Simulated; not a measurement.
PBE-D3(BJ) against B3LYP (VWN5)-D3(BJ) for Sn(OH)3 (SMILES [OH][Sn]([OH])[OH]), multiplicity 2. Each level is taken at its own relaxed geometries (where no basis is named, def2-TZVP with def2 ECPs; DFT functionals carry a dispersion term only where D3 is named).

The structure compared is the lowest at B3LYP (VWN5)-D3(BJ) among those that both levels reach and that pass the checks made (modes over 15 cm⁻¹, clear bonding, no singlet with degenerate open orbitals and, where defined, T1 under 0.022 for singlets or 0.03 for open shells and <S²> within 0.1 of the pure value). Its geometry at B3LYP (VWN5)-D3(BJ):

```xyz
7

Sn     0.2333     0.5290     0.4631
O      1.6903    -0.2190    -0.6728
H      1.7905     0.2524    -1.5099
O     -0.5691    -1.0374     1.3986
H      0.0798    -1.7232     1.6022
O     -1.1642     1.1611    -0.8098
H     -2.0603     1.0374    -0.4714
```
Charge 0, spin multiplicity 2.

```csv
quantity,PBE-D3(BJ),B3LYP (VWN5)-D3(BJ),PBE-D3(BJ) − B3LYP (VWN5)-D3(BJ)
mean O–H bond (Å),0.975,0.966,+0.009
mean O–Sn bond (Å),2.011,1.993,+0.018
highest mode (cm⁻¹),3689,3795,-107
harmonic zero-point energy (kcal/mol),22.81,23.47,-0.65
```

The ab initio and DFT runs are unrestricted. Only some starts were tried; other isomers or loose complexes may lie lower. Modes are matched by rank, not by symmetry. 

B3LYP (VWN5)-D3(BJ) is itself an approximate functional, so these are differences between two approximations. Differences are taken before rounding.
Like structures have the same bonds, angles within 12° and torsions within 30°; open shells and d-metal species must also agree within 0.045 Å and 12 % in the top mode, and such a diatomic may not be both longer by over 0.015 Å and stiffer by over 3 % at one level, to screen out the grossest mismatches of electronic state.
Spin–orbit coupling is left out, which matters for heavy atoms.
Bonds are judged by distance (1.2 times the sum of covalent radii, 1.32 for bridging hydrogen, 1.5 where pieces are held stiffly; atoms across a flat four-ring of two O, N, S or halogen bridges, and doubly bridged s-block atoms, are not joined).
